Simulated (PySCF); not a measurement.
PySCF input for CH5F2NSi, SMILES C[Si](N)(F)F, PBE/def2-TZVP. The structure is a stationary point at PBE0-D3(BJ)/def2-SVP. This is a generated structure with no PubChem entry under its InChIKey; it may be hypothetical. Other conformers were not sampled.

```python
import numpy as np
from pyscf import gto, scf, dft, lo
from pyscf.data import radii
from pyscf.prop.polarizability import rks as pol

mol = gto.M(
    atom='''
    C     1.50701969    0.60686302   -0.81442411
    Si   -0.02276105   -0.00846658    0.01159535
    N    -1.21987990    1.19080839    0.13823231
    F     0.27454533   -0.54516567    1.50866529
    F    -0.52425319   -1.33968260   -0.77134918
    H     1.28890593    0.96022099   -1.83418864
    H     1.95282304    1.43783996   -0.24856285
    H     2.25031100   -0.20040651   -0.89360552
    H    -1.38149862    1.85358229   -0.60965922
    H    -2.04747496    1.05409291    0.70675482
    ''',
    basis='def2-TZVP',
    charge=0,
    spin=0,
    max_memory=1600,
    verbose=4,
)
mf = dft.RKS(mol, xc='pbe').density_fit(auxbasis='def2-universal-jkfit')
mf.grids.level = 3
mf.conv_tol = 1e-10
mf.max_cycle = 100
mf.kernel()
mf.analyze()

# [left out here: the lines that compute and print the populations, bond orders, multipoles, ESP charges and polarizability]
```

Program output:

```
PySCF version 2.14.0

[INPUT] verbose = 4
[INPUT] num. atoms = 10
[INPUT] num. electrons = 50
[INPUT] charge = 0
[INPUT] spin (= nelec alpha-beta = 2S) = 0
[INPUT] symmetry False subgroup None
[INPUT] Mole.unit = angstrom
[INPUT] Symbol           X                Y                Z      unit          X                Y                Z       unit  Magmom
[INPUT]  1 C      1.507019690000   0.606863020000  -0.814424110000 AA    2.847854478427   1.146804902926  -1.539038517143 Bohr   0.0
[INPUT]  2 Si    -0.022761050000  -0.008466580000   0.011595350000 AA   -0.043012150808  -0.015999517412   0.021912035818 Bohr   0.0
[INPUT]  3 N     -1.219879900000   1.190808390000   0.138232310000 AA   -2.305238915862   2.250301723934   0.261221207466 Bohr   0.0
[INPUT]  4 F      0.274545330000  -0.545165670000   1.508665290000 AA    0.518815482478  -1.030213808815   2.850964211738 Bohr   0.0
[INPUT]  5 F     -0.524253190000  -1.339682600000  -0.771349180000 AA   -0.990694949030  -2.531633207845  -1.457638696608 Bohr   0.0
[INPUT]  6 H      1.288905930000   0.960220990000  -1.834188640000 AA    2.435679208028   1.814554690159  -3.466114190388 Bohr   0.0
[INPUT]  7 H      1.952823040000   1.437839960000  -0.248562850000 AA    3.690300715341   2.717123735356  -0.469715711241 Bohr   0.0
[INPUT]  8 H      2.250311000000  -0.200406510000  -0.893605520000 AA    4.252471485096  -0.378713417480  -1.688669696200 Bohr   0.0
[INPUT]  9 H     -1.381498620000   1.853582290000  -0.609659220000 AA   -2.610654033265   3.502762877444  -1.152088955116 Bohr   0.0
[INPUT] 10 H     -2.047474960000   1.054092910000   0.706754820000 AA   -3.869166921305   1.991946909746   1.335573047016 Bohr   0.0

nuclear repulsion = 258.77048602966
number of shells = 77
number of NR pGTOs = 287
number of NR cGTOs = 191
basis = def2-TZVP
ecp = {}


******** <class 'pyscf.df.df_jk.DFRKS'> ********
method = DFRKS
initial guess = minao
damping factor = 0
level_shift factor = 0
DIIS = <class 'pyscf.scf.diis.CDIIS'>
[...]
MO #135 energy= 3.29446238901419   occ= 0
MO #136 energy= 3.3027561671272    occ= 0
MO #137 energy= 3.36210195858765   occ= 0
MO #138 energy= 3.45746557784334   occ= 0
MO #139 energy= 3.46723356045974   occ= 0
MO #140 energy= 3.48811549118586   occ= 0
MO #141 energy= 3.57970680768511   occ= 0
MO #142 energy= 3.66864764970403   occ= 0
MO #143 energy= 3.92037400830886   occ= 0
MO #144 energy= 3.93288357475504   occ= 0
MO #145 energy= 4.03215468048764   occ= 0
MO #146 energy= 4.09397486071947   occ= 0
MO #147 energy= 4.11780726952135   occ= 0
MO #148 energy= 4.13162464989861   occ= 0
MO #149 energy= 4.19288247449964   occ= 0
MO #150 energy= 4.23324357341407   occ= 0
MO #151 energy= 4.26659987954283   occ= 0
MO #152 energy= 4.35602695078732   occ= 0
MO #153 energy= 4.57252026404663   occ= 0
MO #154 energy= 4.65718244457602   occ= 0
MO #155 energy= 4.75531738037146   occ= 0
MO #156 energy= 4.93189125228388   occ= 0
MO #157 energy= 4.94319875865397   occ= 0
MO #158 energy= 5.17258459661871   occ= 0
MO #159 energy= 5.55707031723009   occ= 0
MO #160 energy= 6.12448726358289   occ= 0
MO #161 energy= 6.21697073901088   occ= 0
MO #162 energy= 6.42155205113664   occ= 0
MO #163 energy= 6.72748412427927   occ= 0
MO #164 energy= 6.73136197110645   occ= 0
MO #165 energy= 6.73799108577137   occ= 0
MO #166 energy= 6.74045668191291   occ= 0
MO #167 energy= 6.7453820144672    occ= 0
MO #168 energy= 6.75602037390096   occ= 0
MO #169 energy= 6.75843066889358   occ= 0
MO #170 energy= 6.79544369245111   occ= 0
MO #171 energy= 6.80499267469349   occ= 0
MO #172 energy= 6.81564864937284   occ= 0
MO #173 energy= 6.822035420347     occ= 0
MO #174 energy= 6.87439322498918   occ= 0
MO #175 energy= 7.07177847917718   occ= 0
MO #176 energy= 7.14950887364158   occ= 0
MO #177 energy= 8.16395698323799   occ= 0
MO #178 energy= 8.17004111620842   occ= 0
MO #179 energy= 8.19169125279837   occ= 0
MO #180 energy= 8.23568236486478   occ= 0
MO #181 energy= 8.41863496503464   occ= 0
MO #182 energy= 8.43720400507006   occ= 0
MO #183 energy= 8.47942999364497   occ= 0
MO #184 energy= 8.52531838852089   occ= 0
MO #185 energy= 8.56005476298353   occ= 0
MO #186 energy= 8.68497371546396   occ= 0
MO #187 energy= 11.857945461655    occ= 0
MO #188 energy= 21.9026274135212   occ= 0
MO #189 energy= 31.3840072838113   occ= 0
MO #190 energy= 56.4393898497396   occ= 0
MO #191 energy= 56.4948234808721   occ= 0
 ** Mulliken pop on meta-lowdin orthogonal AOs  **
 ** Mulliken pop  **
pop of  0 C 1s            1.99985
pop of  0 C 2s            1.08828
pop of  0 C 3s            0.00196
pop of  0 C 4s            0.00308
pop of  0 C 5s            0.00025
pop of  0 C 2px           1.21907
pop of  0 C 2py           1.15797
pop of  0 C 2pz           1.16359
pop of  0 C 3px           0.00205
pop of  0 C 3py           0.00174
pop of  0 C 3pz           0.00240
pop of  0 C 4px           0.00065
pop of  0 C 4py           0.00038
pop of  0 C 4pz           0.00038
pop of  0 C 3dxy          0.00096
pop of  0 C 3dyz          0.00100
pop of  0 C 3dz^2         0.00087
pop of  0 C 3dxz          0.00123
pop of  0 C 3dx2-y2       0.00104
pop of  0 C 4dxy          0.00048
pop of  0 C 4dyz          0.00027
pop of  0 C 4dz^2         0.00048
pop of  0 C 4dxz          0.00020
pop of  0 C 4dx2-y2       0.00020
pop of  0 C 4f-3          0.00032
pop of  0 C 4f-2          0.00057
pop of  0 C 4f-1          0.00043
pop of  0 C 4f+0          0.00048
pop of  0 C 4f+1          0.00018
pop of  0 C 4f+2          0.00006
pop of  0 C 4f+3          0.00047
pop of  1 Si 1s           1.99998
pop of  1 Si 2s           1.99957
pop of  1 Si 3s           0.81720
pop of  1 Si 4s           0.00863
pop of  1 Si 5s           0.00063
pop of  1 Si 2px          1.99981
pop of  1 Si 2py          1.99980
pop of  1 Si 2pz          1.99979
pop of  1 Si 3px          0.63296
pop of  1 Si 3py          0.50500
pop of  1 Si 3pz          0.47545
pop of  1 Si 4px          0.01013
pop of  1 Si 4py          0.01317
pop of  1 Si 4pz          0.01352
pop of  1 Si 5px          0.00166
pop of  1 Si 5py          0.00215
pop of  1 Si 5pz          0.00215
pop of  1 Si 6px          0.00024
pop of  1 Si 6py          0.00025
pop of  1 Si 6pz          0.00022
pop of  1 Si 3dxy         0.01128
pop of  1 Si 3dyz         0.01289
pop of  1 Si 3dz^2        0.01147
pop of  1 Si 3dxz         0.01306
pop of  1 Si 3dx2-y2      0.01375
pop of  1 Si 4dxy         0.00399
pop of  1 Si 4dyz         0.00458
pop of  1 Si 4dz^2        0.00434
pop of  1 Si 4dxz         0.00304
pop of  1 Si 4dx2-y2      0.00308
pop of  1 Si 4f-3         0.00088
pop of  1 Si 4f-2         0.00115
pop of  1 Si 4f-1         0.00125
pop of  1 Si 4f+0         0.00090
pop of  1 Si 4f+1         0.00080
pop of  1 Si 4f+2         0.00045
pop of  1 Si 4f+3         0.00079
pop of  2 N 1s            1.99989
pop of  2 N 2s            1.32502
pop of  2 N 3s            0.00230
pop of  2 N 4s            0.00223
pop of  2 N 5s            0.00016
pop of  2 N 2px           1.42355
pop of  2 N 2py           1.49998
pop of  2 N 2pz           1.44256
pop of  2 N 3px           0.00607
pop of  2 N 3py           0.01104
pop of  2 N 3pz           0.00969
pop of  2 N 4px           0.00088
pop of  2 N 4py           0.00123
pop of  2 N 4pz           0.00063
pop of  2 N 3dxy          0.00214
pop of  2 N 3dyz          0.00193
pop of  2 N 3dz^2         0.00102
pop of  2 N 3dxz          0.00119
pop of  2 N 3dx2-y2       0.00056
pop of  2 N 4dxy          0.00031
pop of  2 N 4dyz          0.00023
pop of  2 N 4dz^2         0.00012
pop of  2 N 4dxz          0.00022
pop of  2 N 4dx2-y2       0.00020
pop of  2 N 4f-3          0.00031
pop of  2 N 4f-2          0.00036
pop of  2 N 4f-1          0.00041
pop of  2 N 4f+0          0.00016
pop of  2 N 4f+1          0.00022
pop of  2 N 4f+2          0.00053
pop of  2 N 4f+3          0.00037
pop of  3 F 1s            1.99995
pop of  3 F 2s            1.84516
pop of  3 F 3s            0.00216
pop of  3 F 4s            0.00053
pop of  3 F 5s            0.00006
pop of  3 F 2px           1.91332
pop of  3 F 2py           1.90621
pop of  3 F 2pz           1.80194
pop of  3 F 3px           0.00258
pop of  3 F 3py           0.00163
pop of  3 F 3pz           0.00070
pop of  3 F 4px           0.00018
pop of  3 F 4py           0.00023
pop of  3 F 4pz           0.00093
pop of  3 F 3dxy          0.00033
pop of  3 F 3dyz          0.00241
pop of  3 F 3dz^2         0.00345
pop of  3 F 3dxz          0.00178
pop of  3 F 3dx2-y2       0.00031
pop of  3 F 4dxy          0.00006
pop of  3 F 4dyz          0.00044
pop of  3 F 4dz^2         0.00063
pop of  3 F 4dxz          0.00030
pop of  3 F 4dx2-y2       0.00006
pop of  3 F 4f-3          0.00000
pop of  3 F 4f-2          0.00003
pop of  3 F 4f-1          0.00010
pop of  3 F 4f+0          0.00010
pop of  3 F 4f+1          0.00006
pop of  3 F 4f+2          0.00002
pop of  3 F 4f+3          0.00000
pop of  4 F 1s            1.99995
pop of  4 F 2s            1.85117
pop of  4 F 3s            0.00343
pop of  4 F 4s            0.00052
pop of  4 F 5s            0.00009
pop of  4 F 2px           1.90841
pop of  4 F 2py           1.82946
pop of  4 F 2pz           1.88392
pop of  4 F 3px           0.00229
pop of  4 F 3py           0.00106
pop of  4 F 3pz           0.00140
pop of  4 F 4px           0.00020
pop of  4 F 4py           0.00098
pop of  4 F 4pz           0.00043
pop of  4 F 3dxy          0.00180
pop of  4 F 3dyz          0.00261
pop of  4 F 3dz^2         0.00104
pop of  4 F 3dxz          0.00073
pop of  4 F 3dx2-y2       0.00189
pop of  4 F 4dxy          0.00033
pop of  4 F 4dyz          0.00048
pop of  4 F 4dz^2         0.00018
pop of  4 F 4dxz          0.00013
pop of  4 F 4dx2-y2       0.00034
pop of  4 F 4f-3          0.00004
pop of  4 F 4f-2          0.00006
pop of  4 F 4f-1          0.00005
pop of  4 F 4f+0          0.00004
pop of  4 F 4f+1          0.00001
pop of  4 F 4f+2          0.00006
pop of  4 F 4f+3          0.00005
pop of  5 H 1s            0.85067
pop of  5 H 2s            0.00340
pop of  5 H 3s            0.00235
pop of  5 H 2px           0.00012
pop of  5 H 2py           0.00008
pop of  5 H 2pz           0.00050
pop of  6 H 1s            0.84647
pop of  6 H 2s            0.00359
pop of  6 H 3s            0.00245
pop of  6 H 2px           0.00018
pop of  6 H 2py           0.00031
pop of  6 H 2pz           0.00018
pop of  7 H 1s            0.84412
pop of  7 H 2s            0.00393
pop of  7 H 3s            0.00247
pop of  7 H 2px           0.00031
pop of  7 H 2py           0.00028
pop of  7 H 2pz           0.00004
pop of  8 H 1s            0.74046
pop of  8 H 2s            0.00496
pop of  8 H 3s            0.00409
pop of  8 H 2px           0.00041
pop of  8 H 2py           0.00100
pop of  8 H 2pz           0.00089
pop of  9 H 1s            0.73969
pop of  9 H 2s            0.00550
pop of  9 H 3s            0.00415
pop of  9 H 2px           0.00066
pop of  9 H 2py           0.00072
pop of  9 H 2pz           0.00079
 [note: PySCF takes these on meta-Lowdin orbitals]
 ** Mulliken atomic charges  **
charge of    0C =     -0.65088
charge of    1Si =      1.42997
charge of    2N =     -0.73550
charge of    3F =     -0.48564
charge of    4F =     -0.49314
charge of    5H =      0.14287
charge of    6H =      0.14682
charge of    7H =      0.14884
charge of    8H =      0.24819
charge of    9H =      0.24848
Dipole moment(X, Y, Z, Debye): -0.36453,  2.38024, -1.19035
Mulliken charges [-0.4913  0.7602 -0.5775 -0.2945 -0.2919  0.1345  0.1439  0.1469  0.2318
  0.2381] spin [0. 0. 0. 0. 0. 0. 0. 0. 0. 0.]
lowdin charges [-0.4314 -0.1487 -0.217   0.0282  0.018   0.1393  0.1402  0.1428  0.164
  0.1646] spin [0. 0. 0. 0. 0. 0. 0. 0. 0. 0.]
meta_lowdin charges [-0.6509  1.43   -0.7355 -0.4856 -0.4931  0.1429  0.1468  0.1488  0.2482
  0.2485] spin [0. 0. 0. 0. 0. 0. 0. 0. 0. 0.]
IAO charges [-0.7921  1.6131 -0.864  -0.5197 -0.5254  0.171   0.1755  0.1777  0.2817
  0.282 ] spin [0. 0. 0. 0. 0. 0. 0. 0. 0. 0.]
bond order C1-Si2: Mayer 1.023, Wiberg (Lowdin) 1.203
bond order Si2-N3: Mayer 1.208, Wiberg (Lowdin) 1.559
bond order Si2-F4: Mayer 1.136, Wiberg (Lowdin) 1.694
bond order Si2-F5: Mayer 1.138, Wiberg (Lowdin) 1.688
bond order C1-H6: Mayer 0.937, Wiberg (Lowdin) 0.891
bond order Si2-H6: Mayer 0.031, Wiberg (Lowdin) 0.102
bond order C1-H7: Mayer 0.938, Wiberg (Lowdin) 0.893
bond order C1-H8: Mayer 0.942, Wiberg (Lowdin) 0.890
bond order Si2-H8: Mayer 0.024, Wiberg (Lowdin) 0.101
bond order Si2-H9: Mayer 0.027, Wiberg (Lowdin) 0.103
bond order N3-H9: Mayer 0.914, Wiberg (Lowdin) 0.947
bond order Si2-H10: Mayer 0.026, Wiberg (Lowdin) 0.102
bond order N3-H10: Mayer 0.915, Wiberg (Lowdin) 0.946
dipole / D [-0.3645  2.3802 -1.1904] traceless quadrupole (Buckingham) / D A [[ 5.7935 -3.8547 -2.9506]
 [-3.8547 -2.1996 -3.1118]
 [-2.9506 -3.1118 -3.594 ]]
ESP charges [-0.786   1.1396 -1.1209 -0.3186 -0.3615  0.2041  0.205   0.1993  0.4141
  0.425 ]
Isotropic polarizability 43.2748909458
Polarizability anisotropy 5.23723719506
 [note: both in bohr^3. PySCF takes this anisotropy from the diagonal elements alone, so it depends on the orientation; the off-diagonal elements (xy -1.31, xz -2.88, yz -0.61) make the true, rotation-invariant anisotropy larger]
```

The calculation finished and met its thresholds.
